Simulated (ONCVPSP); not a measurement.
**scandium ONCV: all-electron and pseudo phase curves**

scandium (Sc), optimised norm-conserving Vanderbilt (ONCV), made with ONCVPSP 4.0.1 (PBE, scalar-relativistic). Core [Ne], reference 3s2 3p6 3d1 4s2. Waves: 3s+4s: rc 1.55 bohr, ncon 4, nbas 7, qcut 7.9 1/bohr, 2 projectors; 3p: rc 1.55 bohr, ncon 4, nbas 8, qcut 10.7 1/bohr, 2 projectors, debl 2.7 Ha; 3d: rc 2.40 bohr, ncon 5, nbas 9, qcut 7.4 1/bohr, 2 projectors, debl 1.9 Ha. Local part: polynomial inside 1.50 bohr (lpopt 5, dvloc0 0 Ha). Core correction: Teter function, fcfact 4.75, rcfact 1.3.

The phase is arctan(r·R′/R) of the radial function R(r), unwrapped; energies in Ha, scanned from -4 to 5 Ha. A pole is an energy at which the radial function vanishes at the test radius. The pseudo phase is shifted by a multiple of π to meet the all-electron one at the reference energy, and phase errors are pseudo minus all-electron; the curves can meet again beyond the range given. Levels narrower than the energy grid can be missing from the lists of poles.

For each channel, where are the poles, and over which energies does the pseudopotential scatter like the atom?

```csv
channel,radius (bohr),reference energy (Ha),"poles, all-electron","poles, pseudo",unbroken range about the reference energy with phases within 0.05 rad,phase error 1 Ha above the reference energy (rad)
s,1.57,-0.15,-1.25,-1.25,below 2.5,+0.001
p,1.57,-1.24,-0.31,-0.31,the whole range,-0.000
d,2.43,-0.12,"0.12, 2.87","0.12, 2.88",below 4.2,+0.004
```

Phases in the d channel:

```
E (Ha)  all-electron  pseudo
 -3.98         1.401   1.401
 -3.50         1.387   1.387
 -3.02         1.370   1.370
 -2.54         1.348   1.348
 -2.06         1.317   1.317
 -1.58         1.268   1.268
 -1.10         1.178   1.178
 -0.62         0.909   0.910
 -0.14        -1.038  -1.038
  0.34        -1.780  -1.779
  0.82        -2.401  -2.397
  1.30        -3.998  -3.997
  1.78        -4.460  -4.460
  2.26        -4.609  -4.608
  2.74        -4.693  -4.692
  3.22        -4.763  -4.759
  3.70        -4.847  -4.834
  4.18        -5.010  -4.957
  4.66        -5.796  -5.330
```

Cost: the ONCVPSP run behind this needed 4.1 s of wall time on one thread (processor not recorded).
